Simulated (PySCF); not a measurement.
Highest harmonic wavenumber (cm⁻¹) of eight silicon and germanium compounds: PBE-D3(BJ) beside ωB97X-D3(BJ), computed with PySCF for isolated molecules in the bases named; differences from unrounded values. The eight are the first of their class met in an unordered collection, after screening for sound electronic states; none was chosen by its value. Each level has its own optimised geometry.

```
molecule                                               basis  ωB97X-D3(BJ)
--------------------------------------------------  --------  ------------
C3H8FNSi, SMILES C/C=N/[C@H](F)[SiH3]               def2-SVP          3194
C3H6N2Si, SMILES [SiH3]/N=C/CC#N                    def2-SVP          3172
BClH₅NO₂Si, SMILES OB(O)N[SiH2]Cl                   def2-SVP          3959
BrClFH₂NSi, SMILES N[Si](F)(Cl)Br                   def2-SVP          3744
Si(AsH2)2(H)2 (As2H6Si), SMILES [AsH2][SiH2][AsH2]  def2-SVP          2275
C2H14Si4, SMILES [SiH3]C([SiH3])C([SiH3])[SiH3]     def2-SVP          3042
C₄H₅FSi, SMILES C#C/C=C\[SiH2]F                     def2-SVP          3482
CH7FOSi2, SMILES C[SiH2]O[SiH2]F                    def2-SVP          3177
```

Question: Estimate the PBE-D3(BJ) values and say how PBE-D3(BJ) differs from ωB97X-D3(BJ) over the set. (An estimate is asked for; the answer gives what the named calculation found.)

Answer: 
```csv
molecule,PBE-D3(BJ),difference
"C3H8FNSi, SMILES C/C=N/[C@H](F)[SiH3]",3093,-101
"C3H6N2Si, SMILES [SiH3]/N=C/CC#N",3047,-125
"BClH₅NO₂Si, SMILES OB(O)N[SiH2]Cl",3796,-163
"BrClFH₂NSi, SMILES N[Si](F)(Cl)Br",3620,-124
"Si(AsH2)2(H)2 (As2H6Si), SMILES [AsH2][SiH2][AsH2]",2158,-117
"C2H14Si4, SMILES [SiH3]C([SiH3])C([SiH3])[SiH3]",2930,-113
"C₄H₅FSi, SMILES C#C/C=C\[SiH2]F",3405,-77
"CH7FOSi2, SMILES C[SiH2]O[SiH2]F",3084,-93
```
PBE-D3(BJ) lies below ωB97X-D3(BJ) in 8 and above it in 0 of the eight; the mean signed difference is -114 and the largest -163 cm⁻¹.
